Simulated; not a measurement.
Species: O4+. Configuration: [He] 2s2.

Calculated with a radial shooting solver on a logarithmic mesh with Libxc functionals: scalar-relativistic Kohn-Sham, RPBE, spin-polarised, spherical densities, point nucleus.

Energy parts (eV):
part                     energy
total                 -1862.596
kinetic                1862.973
electron-nucleus      -4018.847
Hartree                 459.114
exchange-correlation   -165.836

Orbitals (lengths in bohr, moments of r in powers of bohr; r(max) is where P^2 peaks; r(90%) holds 90 % of the orbital's charge):
orbital,occ.,eigenvalue (eV),r(max),<r^4>,<r>,r(90%)
1s,2,-620.8893,0.1289,0.007326,0.1984,0.355
2s,2,-102.7918,0.7831,1.769,0.9311,1.43
2p,0,-89.0665,0.6744,1.560,0.8562,1.39

The highest occupied level is 2s at -102.79 eV. The density falls to 0.001 e/bohr^3 at r = 2.13 bohr. For comparison, the ionisation energy in NIST's Atomic Spectra Database is 113.90 eV (measured). In exact Kohn-Sham theory the highest level is minus the ionisation energy, but local and semilocal functionals leave it too shallow, through self-interaction and a potential that decays too fast; potentials with the right tail come closer.

Run time: the run behind this took 0.08 s of wall time on one thread (processor not recorded).
